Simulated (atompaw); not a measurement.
## mercury PAW (atompaw): all-electron and pseudo phase curves

```
Element                 : mercury
Generator               : atompaw 4.2.0.5
Type                    : PAW
Functional              : PBE
Relativity              : scalar-relativistic
Frozen core             : [Kr] 4d10 4f14
Valence charge          : 20
Reference configuration : 5s2 5p6 5d10 6s1.75 6p0 (charge +0.25)
Partial waves           : 5s (bound): rc 1.65 bohr; 6s (bound): rc 1.80 bohr; 5p (bound): rc 1.95 bohr; 6p (bound, empty): rc 2.10 bohr; 5d (bound): rc 2.10 bohr; 5d channel at 3.1 Ry: rc 2.10 bohr
Local potential         : bessel scheme, radius 1.65 bohr
Core correction         : smooth core density matched at 1.70 bohr
Augmentation charge     : sinc compensation charge, radius 1.65 bohr; PAW radius 2.10 bohr; waves and projectors: custom rrkj vanderbiltortho
```

The phase is arctan(r·u′/u) with u = r·R(r), unwrapped; energies in Ry, scanned from -11 to 5 Ry. A pole is an energy at which the radial function vanishes at the test radius. The pseudo phase is shifted by a multiple of π to meet the all-electron one at the reference energy, and phase errors are pseudo minus all-electron; the curves can meet again beyond the range given. Levels narrower than the energy grid can be missing from the lists of poles.

| channel | radius (bohr) | reference energy (Ry) | poles, all-electron | poles, pseudo | unbroken range about the reference energy with phases within 0.05 rad | phase error 1 Ry above the reference energy (rad) |
| --- | --- | --- | --- | --- | --- | --- |
| s | 2.11 | -0.64 | -8.80, 3.72 | -8.80, 3.63 | the whole range | -0.001 |
| p | 2.11 | -0.18 | -4.89 | -4.89 | the whole range | +0.007 |
| d | 2.11 | -0.88 | -0.08 | -0.08 | the whole range | +0.002 |

Phases in the s channel:

```
E (Ry)  all-electron  pseudo
-11.00         1.410   1.410
-10.52         1.404   1.404
-10.04         1.396   1.396
 -9.56         1.382   1.382
 -9.08         1.325   1.325
 -8.60        -1.700  -1.700
 -8.12        -1.738  -1.738
 -7.64        -1.752  -1.752
 -7.16        -1.763  -1.764
 -6.68        -1.774  -1.775
 -6.20        -1.786  -1.786
 -5.72        -1.799  -1.800
 -5.24        -1.814  -1.815
 -4.76        -1.832  -1.833
 -4.28        -1.854  -1.854
 -3.80        -1.881  -1.881
 -3.32        -1.916  -1.916
 -2.84        -1.963  -1.964
 -2.36        -2.031  -2.031
 -1.88        -2.136  -2.136
 -1.40        -2.315  -2.315
 -0.92        -2.656  -2.656
 -0.44        -3.263  -3.263
  0.04        -3.871  -3.872
  0.52        -4.216  -4.217
  1.00        -4.397  -4.399
  1.48        -4.504  -4.506
  1.96        -4.574  -4.577
  2.44        -4.625  -4.627
  2.92        -4.663  -4.667
  3.40        -4.694  -4.699
  3.88        -4.721  -4.726
  4.36        -4.745  -4.752
  4.84        -4.767  -4.776
```

The atompaw run behind this needed 16 s (wall time) on one thread (processor not recorded).
